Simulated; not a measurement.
Sg II, configuration [Rn] 5f14 6d4 7s1 (not the ground configuration). Method: Dirac Kohn-Sham, PBEsol, spin-unpolarised, spherical densities, point nucleus; open shells are shared between the two j in proportion to 2j + 1; computed with a radial shooting solver on a logarithmic mesh with Libxc functionals.

Normalised radial functions P(r) = r R(r) (large component), r in bohr:

r           6p1/2    6p3/2    5f5/2
0.002269   0.0561   0.0094   0.0000
0.003609   0.0828   0.0206   0.0000
0.005786   0.1228   0.0434   0.0001
0.009276   0.1750   0.0849   0.0004
0.01475    0.2202   0.1441   0.0017
0.02365    0.2023   0.1926   0.0082
0.03792    0.0323   0.1398   0.0350
0.06031   -0.2424  -0.0850   0.1244
0.09669   -0.2272  -0.2615   0.3463
0.155      0.2989   0.0744   0.6262
0.2465     0.2237   0.3404   0.4907
0.3952    -0.5832  -0.3371  -0.4106
0.6336     0.1183  -0.2601  -1.1673
1.008      1.0929   0.8021  -0.9245
1.616      0.6601   0.8458  -0.3537
2.59       0.1176   0.2664  -0.0669
4.119      0.0053   0.0261  -0.0051
6.604      0.0000   0.0004  -0.0001

6p1/2: eigenvalue -67.816 eV, 4 radial nodes at r = 0.0402, 0.121, 0.279, 0.609 bohr, <r> = 1.18 bohr, 90 % of the charge inside 1.70 bohr. 6p3/2: eigenvalue -42.640 eV, 4 radial nodes at r = 0.0521, 0.145, 0.325, 0.711 bohr, <r> = 1.44 bohr, 90 % of the charge inside 2.09 bohr. 5f5/2: eigenvalue -38.785 eV, 1 radial node at r = 0.329 bohr, <r> = 0.854 bohr, 90 % of the charge inside 1.32 bohr.

The run behind this took 0.4 s on one thread (processor not recorded).
